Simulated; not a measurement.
Harmonic frequencies (cm⁻¹) at PBE0-D4/def2-TZVP from the program: 42, 43, 46, 62, 82, 82, 105, 105, 194, 195, 290, 290, 579, 663, 663, 1119, 1120, 1137, 1178, 1178, 1179, 1207, 1210, 1210, 1482, 1482, 1482, 1493, 1494, 1494, 1501, 1502, 1502, 3011, 3011, 3013, 3081, 3081, 3081, 3081, 3081, 3082.

Each molecule was computed in one conformer, which needn't be the lowest.

Question: Which molecule is it?
A. `C[O][Ga]([F])[F]`
B. `C[NH][GaH][CH3]`
C. `C[O][Ga]([O]C)[O]C`
D. `C[S][GaH][Cl]`

Answer: C.

Wall times of runs on species here: PBE0-D4/def2-TZVP vibrational analysis (4 runs), 2.1 to 5.2 min each. They ran on 2 to 4 threads of AMD EPYC 7B13 or AMD EPYC 7R13 (where recorded), plus one NVIDIA H100 GPU for one of the runs. Some shared hosts and GPUs; development build.
